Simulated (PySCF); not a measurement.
# How the method moves the HOMO and LUMO of `FC[SiH2]O[SiH2][SiH3]`

Species: CH9FOSi3.
Z-matrix (Å and degrees, PBE0-D3(BJ)/def2-SVP geometry), rows numbered from 1:
```
F 
C   1  1.3883
Si  2  1.8946  1  107.68
O   3  1.6560  2  107.49  1   -54.20
Si  4  1.6724  3  138.10  2    52.13
Si  5  2.3494  4  110.95  3    41.45
H   2  1.1045  1  109.09  3   122.80
H   2  1.1047  1  108.61  3  -120.35
H   3  1.4899  2  110.18  1  -173.52
H   3  1.4939  2  109.15  1    65.14
H   5  1.4949  4  109.94  3   -81.16
H   5  1.4933  4  107.30  3   161.46
H   6  1.4933  5  110.87  4   -59.88
H   6  1.4970  5  109.26  4   179.61
H   6  1.4966  5  110.02  4    60.57
```

Basis pcSseg-1 throughout (PySCF), one geometry. Isolated species at its PBE0-D3(BJ)/def2-SVP geometry (one conformer only).

Question: How do the orbital energies, the gap and the dipole change with the method?

Answer: 
```json
{"method": "BLYP", "kind": "GGA", "HOMO (eV)": "-6.57", "LUMO (eV)": "-1.02", "gap (eV)": "5.55", "μ (D)": "1.58", "SCF cycles": "15"}
{"method": "OPBE", "kind": "GGA", "HOMO (eV)": "-6.70", "LUMO (eV)": "-1.03", "gap (eV)": "5.67", "μ (D)": "1.54", "SCF cycles": "16"}
{"method": "PBE", "kind": "GGA", "HOMO (eV)": "-6.70", "LUMO (eV)": "-1.23", "gap (eV)": "5.47", "μ (D)": "1.57", "SCF cycles": "15"}
{"method": "B97-D", "kind": "GGA", "HOMO (eV)": "-6.71", "LUMO (eV)": "-1.04", "gap (eV)": "5.67", "μ (D)": "1.60", "SCF cycles": "15"}
{"method": "KT2", "kind": "GGA", "HOMO (eV)": "-6.77", "LUMO (eV)": "-1.41", "gap (eV)": "5.36", "μ (D)": "1.55", "SCF cycles": "16"}
{"method": "LDA", "kind": "LDA", "HOMO (eV)": "-6.78", "LUMO (eV)": "-1.48", "gap (eV)": "5.30", "μ (D)": "1.61", "SCF cycles": "15"}
{"method": "KT3", "kind": "GGA", "HOMO (eV)": "-6.80", "LUMO (eV)": "-1.22", "gap (eV)": "5.58", "μ (D)": "1.52", "SCF cycles": "15"}
{"method": "BP86", "kind": "GGA", "HOMO (eV)": "-6.81", "LUMO (eV)": "-1.30", "gap (eV)": "5.52", "μ (D)": "1.60", "SCF cycles": "15"}
{"method": "B97-2", "kind": "global hybrid", "HOMO (eV)": "-7.68", "LUMO (eV)": "-0.34", "gap (eV)": "7.34", "μ (D)": "1.65", "SCF cycles": "13"}
{"method": "B3LYP", "kind": "global hybrid", "HOMO (eV)": "-7.70", "LUMO (eV)": "-0.51", "gap (eV)": "7.19", "μ (D)": "1.65", "SCF cycles": "13"}
{"method": "PBE0", "kind": "global hybrid", "HOMO (eV)": "-7.91", "LUMO (eV)": "-0.37", "gap (eV)": "7.54", "μ (D)": "1.65", "SCF cycles": "14"}
{"method": "mPW1PW91", "kind": "global hybrid", "HOMO (eV)": "-7.94", "LUMO (eV)": "-0.35", "gap (eV)": "7.59", "μ (D)": "1.65", "SCF cycles": "13"}
{"method": "BHandHLYP", "kind": "global hybrid", "HOMO (eV)": "-9.01", "LUMO (eV)": "0.62", "gap (eV)": "9.62", "μ (D)": "1.74", "SCF cycles": "12"}
{"method": "CAM-B3LYP", "kind": "range-separated hybrid", "HOMO (eV)": "-9.19", "LUMO (eV)": "0.74", "gap (eV)": "9.93", "μ (D)": "1.68", "SCF cycles": "13"}
{"method": "wB97X-D", "kind": "range-separated hybrid", "HOMO (eV)": "-9.72", "LUMO (eV)": "1.40", "gap (eV)": "11.12", "μ (D)": "1.69", "SCF cycles": "13"}
{"method": "LC-wPBE", "kind": "range-separated hybrid", "HOMO (eV)": "-10.50", "LUMO (eV)": "1.84", "gap (eV)": "12.34", "μ (D)": "1.68", "SCF cycles": "14"}
{"method": "HF", "kind": "Hartree–Fock", "HOMO (eV)": "-10.71", "LUMO (eV)": "2.98", "gap (eV)": "13.69", "μ (D)": "1.88", "SCF cycles": "10"}
```

The HOMO spans 4.14 eV, from BLYP down to HF, and the gap runs from 5.30 eV (LDA) to 13.69 eV (HF). Over the methods BLYP (0 %), OPBE (0 %), PBE (0 %), B97-D (0 %), KT2 (0 %), LDA (0 %), KT3 (0 %), BP86 (0 %), B97-2 (21 %), B3LYP (20 %), PBE0 (25 %), mPW1PW91 (25 %), BHandHLYP (50 %), HF (100 %), a straight line through the gap against the share of exact exchange rises by 0.82 eV for each 10 % (correlation coefficient 0.999). The dipole ranges from 1.52 D (KT3) to 1.88 D (HF). This basis has no diffuse functions.

The vertical ΔSCF ionisation energy at wB97X-D/def2-SVPD is 9.86 eV; −ε(HOMO) comes closest to it with wB97X-D (9.72 eV).

Time and hardware: 17 timed runs behind this (inputs of 15 atoms) took 9.6 s to 2 min of wall time each (median 20 s), on one thread of Arm Neoverse V1 (where recorded). Among them: HF/pcSseg-1 NMR shielding, 9.6 s; PBE0/pcSseg-1 NMR shielding, 16 s; LDA/pcSseg-1 NMR shielding, 19 s; KT2/pcSseg-1 NMR shielding, 21 s; PBE/pcSseg-1 NMR shielding, 24 s; TDDFT wB97X-D/def2-SVPD, 2 min. Each time covers all that its run computed. Some hosts were shared with other jobs.
